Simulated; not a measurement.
Task: Isoelectronic series with 39 electrons, each ion in its NIST ground configuration. Method: Dirac Kohn-Sham, LDA (Slater exchange, Perdew-Wang correlation), spin-unpolarised, spherical densities, finite nucleus; open shells fill j = l - 1/2 first; Fermi nuclear charge, rms radius of each element as measured or else 0.836 A^(1/3) + 0.57 fm; computed with a radial shooting solver on a logarithmic mesh with Libxc functionals. Total energies (hartree) and mean radii <r> (bohr):

ion,configuration,E (hartree),4d3/2,4p3/2,4p1/2,4s1/2
Mo3+,[Kr] 4d3,-4043.13170,1.604,1.221,1.192,1.096
Rh6+,[Kr] 4d3,-4771.19159,1.206,1.032,1.008,0.9503
Cd9+,[Kr] 4d3,-5566.31269,0.9913,0.8969,0.8744,0.8384
Sb12+,[Kr] 4d3,-6429.42752,0.8491,0.7948,0.7733,0.7501
Xe15+,[Kr] 4d3,-7361.65739,0.7458,0.7145,0.6936,0.6785
La18+,[Kr] 4d3,-8364.3041,0.6665,0.6494,0.6288,0.6192
Nd21+,[Kr] 4d3,-9438.8314,0.6032,0.5954,0.5749,0.5692
Eu24+,[Kr] 4d3,-10586.8427,0.5514,0.5499,0.5292,0.5263
Dy27+,[Kr] 4d3,-11810.2145,0.5079,0.5109,0.4900,0.4890
Tm30+,[Kr] 4d3,-13111.0231,0.4709,0.4770,0.4558,0.4564
Hf33+,[Kr] 4d3,-14491.4527,0.4390,0.4473,0.4257,0.4274
Re36+,[Kr] 4d3,-15954.1742,0.4111,0.4211,0.3989,0.4016
Pt39+,[Kr] 4d3,-17501.9631,0.3865,0.3977,0.3750,0.3783
Tl42+,[Kr] 4d3,-19138.0617,0.3647,0.3767,0.3534,0.3573
Po45+,[Kr] 4d3,-20865.9981,0.3451,0.3577,0.3338,0.3381
Fr48+,[Kr] 4d3,-22689.7574,0.3275,0.3405,0.3158,0.3205
Np54+,[Kr] 4d3,-26644.9579,0.2969,0.3104,0.2841,0.2892
Cm57+,[Kr] 4d3,-28787.2267,0.2836,0.2971,0.2700,0.2753
Es60+,[Kr] 4d3,-31048.6058,0.2713,0.2849,0.2568,0.2622
No63+,[Kr] 4d3,-33436.8393,0.2600,0.2736,0.2444,0.2500
Db66+,[Kr] 4d3,-35961.1929,0.2495,0.2630,0.2328,0.2385
Hs69+,[Kr] 4d3,-38633.8394,0.2398,0.2532,0.2218,0.2276

Estimate the row of Th51+ ([Kr] 4d3).

Result: E (hartree) -24614.1467; 4d3/2 0.3115; 4p3/2 0.3248; 4p1/2 0.2993; 4s1/2 0.3042.

Cost: 23 timed runs behind this took 0.13 to 0.15 s of wall time each (median 0.14 s), on one thread (processor not recorded).
